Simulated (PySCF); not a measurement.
NMR parameters of Ge(OAc)H3

Ge(OAc)H3, C2H6GeO2, point group C1.

Bonds: Ge1-O2 1.840 Å, O2-C3 1.329 Å, C3-C4 1.500 Å, C3-O5 1.210 Å. Ge1 carries H9, H10, H11; C4 carries H6, H7, H8.

GIAO calculations in PySCF 2.14 on the PBE0-D3(BJ)/def2-SVP structure: isolated species, non-relativistic, equivalent atoms averaged; basis pcSseg-1 (pcSseg-2 on Ge).

(1) Give the isotropic shieldings (ppm) with B3LYP, PBE, PBE0.

(2) And the chemical shifts, against references computed in the same way?

(3) Which part of the shielding of Ge1 depends on the functional?

(4) What couplings does PBE/pcJ-1 (pcSseg-1 on Ge) (without the spin–dipole term) give?

Results:

(1) 
| atoms | environment | B3LYP | PBE | PBE0 |
| --- | --- | --- | --- | --- |
| Ge1 | germanium bonded to O, 3 H | 1410 | 1386 | 1442 |
| O5 | oxygen bonded to C | -129.3 | -126.7 | -125.0 |
| O2 | oxygen bonded to C, Ge | 115.7 | 105.3 | 122.4 |
| C3 | carbon bonded to C, 2 O | -0.7 | 5.4 | 5.4 |
| C4 | carbon bonded to C, 3 H | 157.3 | 159.0 | 162.6 |
| H9/H10/H11 | hydrogen on a germanium bonded to O | 26.32 | 26.00 | 26.17 |
| H6/H7/H8 | hydrogen on a carbon bonded to C | 29.30 | 29.12 | 29.18 |
| HOMO–LUMO gap (eV) | – | 7.47 | 5.46 | 7.99 |

(2) 
```csv
atoms,"nucleus, reference",B3LYP,PBE,PBE0
O5,"17O, H2O",463.4,461.3,459.6
O2,"17O, H2O",218.3,229.3,212.1
C3,"13C, TMS",180.0,174.7,179.0
C4,"13C, TMS",22.0,21.0,21.8
H9/H10/H11,"1H, TMS",5.06,5.20,5.09
H6/H7/H8,"1H, TMS",2.08,2.08,2.09
```

(3) Diamagnetic: B3LYP 2756, PBE 2757, PBE0 2757 ppm; paramagnetic: B3LYP -1346, PBE -1371, PBE0 -1315 ppm. The diamagnetic part, set mainly by inner electrons, hardly moves; the paramagnetic part goes with low-lying magnetically allowed excitations and carries the spread.

(4) 1J(C4,H6) = 124.8, 1J(C3,C4) = 53.5, 1J(O2,C3) = 39.2, 1J(C3,O5) = 34.7, 2J(H9,H10) = 19.5, 2J(O2,C4) = -19.1, 2J(H6,H7) = -13.4, 2J(O2,H9) = -6.0, 2J(C3,H6) = -5.3, 2J(C4,O5) = -3.0, 3J(O2,H6) = -2.3 Hz (averaged over equivalent pairs; isotopes 13C, 1H, 17O).

Relativistic effects, spin–orbit coupling among them, are left out; they matter for Ge and for the light atoms bonded to it. Unscaled 17O shifts of doubly bonded oxygen tend to come out too high, by tens of ppm or more. Experimental scales use liquid or dissolved standards, which lie at an offset from isolated H2O (liquid H2O: subtract about 36 ppm).

Wall-clock times with 11 atoms in the input: B3LYP/pcSseg-1 Ge:pcSseg-2 NMR shielding, 11 s; PBE0/pcSseg-1 Ge:pcSseg-2 NMR shielding, 17 s; PBE/pcSseg-1 Ge:pcSseg-2 NMR shielding, 17 s; PBE/pcJ-1 Ge:pcSseg-1 indirect spin-spin coupling, 17 s. They ran on one thread of Arm Neoverse V2. This isn't a like-for-like benchmark. The hosts were shared with other jobs, which can slow a run.
